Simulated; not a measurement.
All-electron atom: Cf in [Rn] 5f10 7s1 6f1 (not the ground configuration). Method: Dirac Kohn-Sham, PBE, spin-unpolarised, spherical densities, finite nucleus; open shells fill j = l - 1/2 first; Fermi nuclear charge, rms radius 5.84 fm (estimated from 0.836 A^(1/3) + 0.57 fm); computed with a radial shooting solver on a logarithmic mesh with Libxc functionals.

X-ray form factor f0, the Fourier transform of the density (f0(0) = 98):

| sin(theta)/lambda (1/angstrom) | f0 (electrons) |
|---|---|
| 0.05 | 95.717 |
| 0.1 | 92.549 |
| 0.15 | 88.232 |
| 0.2 | 83.474 |
| 0.25 | 78.661 |
| 0.3 | 74.033 |
| 0.4 | 65.810 |
| 0.5 | 59.066 |
| 0.6 | 53.516 |
| 0.8 | 44.850 |
| 1 | 38.356 |
| 1.25 | 32.113 |
| 1.5 | 27.092 |
| 2 | 19.678 |

The run behind this took 0.33 s (wall time) on one thread of Arm Neoverse N1. The host was shared with other jobs.
